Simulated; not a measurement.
Relaxation path of F3Na3 (start arrangement: trigonal prism, atoms in the order Na-F-Na-F-Na-F). Method: B3LYP (VWN5)-D3(BJ)/def2-TZVP, restricted.

```xyz
6

Na     1.2937     0.0000     1.1204
F      1.2937     0.0000    -1.1204
Na    -0.6469     1.1204     1.1204
F     -0.6469     1.1204    -1.1204
Na    -0.6469    -1.1204     1.1204
F     -0.6469    -1.1204    -1.1204
```
Charge 0, spin multiplicity 1.

Energy above the end point at the optimiser's evaluations (trial steps that it rejected included):

(evaluation, kcal/mol): (1, 289.96); (4, 179.49); (6, 157.16); (9, 132.04); (11, 111.95); (14, 83.91); (16, 73.16); (19, 68.02); (22, 63.30); (24, 57.32); (27, 37.08); (29, 29.41); (32, 28.16); (35, 25.58); (37, 21.23); (40, 8.24); (42, 2.72); (45, 2.22); (47, 0.86); (50, 0.00)

Distances along the way (Å):

```json
[
 {"evaluation": "1", "Na1–F2": "2.24", "Na1–F4": "3.17", "Na1–F6": "3.17", "F2–Na3": "3.17"},
 {"evaluation": "10", "Na1–F2": "1.95", "Na1–F4": "3.62", "Na1–F6": "3.11", "F2–Na3": "5.27"},
 {"evaluation": "20", "Na1–F2": "2.04", "Na1–F4": "2.19", "Na1–F6": "2.18", "F2–Na3": "4.80"},
 {"evaluation": "30", "Na1–F2": "2.16", "Na1–F4": "2.15", "Na1–F6": "2.09", "F2–Na3": "2.06"},
 {"evaluation": "40", "Na1–F2": "2.25", "Na1–F4": "2.13", "Na1–F6": "2.10", "F2–Na3": "2.11"},
 {"evaluation": "50", "Na1–F2": "4.11", "Na1–F4": "2.06", "Na1–F6": "2.06", "F2–Na3": "2.06"}
]
```

Outcome: the atoms rearrange to a planar six-membered ring of alternating Na and F, 6 Na–F bonds (each F with 2 Na neighbours, each Na with 2 F neighbours); minimum (D3h).
